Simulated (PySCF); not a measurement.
Several orderings of computed values.

Species are written as SMILES; each is one conformer at its optimised geometry, gas phase (atoms past krypton carry core potentials, spin–orbit coupling is left out); the electronic structure was computed with PySCF and density fitting.

Dipoles, sizes and rotational constants follow the conformer. The torsions of the flexible species, by atom-mapped SMILES:
- `[CH2:1]=[CH:2][CH2:3][O:4][C:5]([CH3:6])=[O:7]`: C1–C2–C3–O4 117°, C2–C3–O4–C5 -87°, C3–O4–C5–C6 177°
- `[SiH3:1][CH2:2][GeH2:3][NH:4][GeH3:5]`: Si1–C2–Ge3–N4 -33°, C2–Ge3–N4–Ge5 -70°

The conformers of `C=C[CH2][Ga]1[CH2]CC[CH2]1` and `C[C@H]1[C@H]2C=C[C@@H]1C=C2` aren't listed.

(1) Rank by static isotropic polarisability, highest first (PBE0/def2-SVPD at PBE0-D3(BJ)/def2-SVP geometries).
A. `Cc1cn(C)cn1`
B. `[C+]C#C` [singlet]
C. `C[C@H]1[C@H]2C=C[C@@H]1C=C2`
D. `C=C[CH2][Ga]1[CH2]CC[CH2]1`
E. `C=CCOC(C)=O`
F. `[F][Hf]([F])([F])[F]`
G. `C1(CC(C#CC)C1)=C`

(2) Rank by lowest triplet excitation (Tamm–Dancoff), lowest first (TDA PBE0/def2-SVPD at PBE0-D3(BJ)/def2-SVP geometries).
A. `[C+]C#C` [singlet]
B. `C(=C)COC(=O)C`
C. `[F][Hf]([F])([F])[F]`
D. `C=C[CH2][Ga]1[CH2]CC[CH2]1`

(3) By how much do the two ends of that ranking differ?

(4) Rank by dipole moment, highest first (PBE0/def2-SVPD at PBE0-D3(BJ)/def2-SVP geometries).
A. `C(C)#CC1CC(=C)C1`
B. `C=CCOC(C)=O`
C. `[F][Hf]([F])([F])[F]`
D. `Cc1cn(C)cn1`

(5) By how much do the two ends of that ranking differ?

(6) Rank by HOMO–LUMO gap, lowest first (PBE0/def2-SVPD at PBE0-D3(BJ)/def2-SVP geometries).
A. `C=CCOC(C)=O`
B. `C=C1CC(C#CC)C1`
C. `C=C[CH2][Ga]1[CH2]CC[CH2]1`
D. `[C+]C#C` [singlet]
E. `n1(C)cc(nc1)C`

(7) By how much do the two ends of that ranking differ?

(8) Rank by lowest singlet excitation, highest first (TDDFT PBE0/def2-SVPD at PBE0-D3(BJ)/def2-SVP geometries).
A. `[C+]C#C` [singlet]
B. `C[C@H]1[C@H]2C=C[C@@H]1C=C2`
C. `[F][Hf]([F])([F])[F]`
D. `C=CCOC(C)=O`
E. `C=C[CH2][Ga]1[CH2]CC[CH2]1`
F. `C=C1CC(C1)C#CC`

(9) Give the two extremes of that set as wavelengths.

(10) Rank by smallest rotational constant, highest first (PBE0-D3(BJ)/def2-SVP).
A. `C=CCOC(C)=O`
B. `Cc1cn(C)cn1`
C. `C1(CC(C#CC)C1)=C`
D. `[CH2]([GeH2][NH][GeH3])[SiH3]`
E. `[C+]C#C` [singlet]

## Answers

(1) D (112.7 au), G (97.7 au), C (84.3 au), A (73.2 au), E (68.4 au), F (34.2 au), B (27.1 au).

(2) A (1.39 eV), D (3.70 eV), B (4.30 eV), C (9.13 eV).

(3) By 7.74 eV, between `[F][Hf]([F])([F])[F]` and `[C+]C#C` [charge +1 and singlet state].

(4) D (3.75 D), B (1.71 D), A (0.65 D), C (0.00 D).

(5) By 3.75 D, between `Cc1cn(C)cn1` and `[F][Hf]([F])([F])[F]`.

(6) D (4.91 eV), C (5.83 eV), E (6.89 eV), B (7.23 eV), A (7.60 eV).

(7) By 2.69 eV, between `C=CCOC(C)=O` and `[C+]C#C` [charge +1 and singlet state].

(8) C (9.54 eV), F (6.32 eV), D (5.92 eV), B (4.95 eV), E (4.63 eV), A (3.13 eV).

(9) `[C+]C#C` [charge +1 and singlet state]: 396 nm; `[F][Hf]([F])([F])[F]`: 130 nm.

(10) E (11.070 GHz), B (1.616 GHz), A (1.464 GHz), C (0.810 GHz), D (0.638 GHz).

Wall time of the runs: TDDFT PBE0/def2-SVPD (7 runs, 4 to 21 atoms), 4.7 s to 8.9 min each; PBE0-D3(BJ)/def2-SVP geometry optimisation (5 runs, 4 to 18 atoms), 3.9 s to 5.4 min each. They ran on one thread of various Arm Neoverse processors (where recorded). The times give a sense of scale, and aren't a controlled comparison. Some hosts were shared with other jobs.
